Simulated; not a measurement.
The thorium ion Th2+, 88 electrons, occupied as [Rn] 5f1 7p1 (not the ground configuration). Method: Dirac Kohn-Sham, PBE, spin-unpolarised, spherical densities, point nucleus; open shells are shared between the two j in proportion to 2j + 1; computed with a radial shooting solver on a logarithmic mesh with Libxc functionals.

Normalised radial functions P(r) = r R(r) (large component), r in bohr:

```
   r/bohr * 6p3/2, o 5f5/2, + 7p1/2 (the largest magnitude, 0.823, reaches the edge; | marks zero, & curves that meet)
 0.003287                             &
 0.004527                             o&
 0.006234                             o&
 0.008654                             o&
  0.01192                             o+*
  0.01641                             o +*
  0.02278                             o + *
  0.03137                             o +  *
  0.04321                             o+  *
  0.05998                            +|&
   0.0826                         * + |  o
   0.1137                      *   +  |     o
   0.1579                          *  +        o
   0.2175                             |  +  *     o
   0.2995                             |  +      *o
   0.4157                           + *   o
   0.5725                *   o  +     |
   0.7884        o         *        + |
    1.086  o                          |      + *
    1.507    o                        |        +                *
    2.076           o                +|                         *
    2.858               +   o         |             *
    3.968          +              o   |   *
    5.464                +           o|*
    7.525                        +    &
    10.45                            +&
    14.39                             &
```

6p3/2: eigenvalue -34.434 eV, 4 radial nodes at r = 0.0640, 0.180, 0.416, 0.956 bohr, <r> = 1.94 bohr, 90 % of the charge inside 2.79 bohr. 5f5/2: eigenvalue -16.462 eV, 1 radial node at r = 0.458 bohr, <r> = 1.59 bohr, 90 % of the charge inside 2.59 bohr. 7p1/2: eigenvalue -12.009 eV, 5 radial nodes at r = 0.0543, 0.160, 0.373, 0.837, 2.05 bohr, <r> = 4.23 bohr, 90 % of the charge inside 5.98 bohr.

Timing: the run behind this took 0.21 s (wall time) on one thread (processor not recorded).
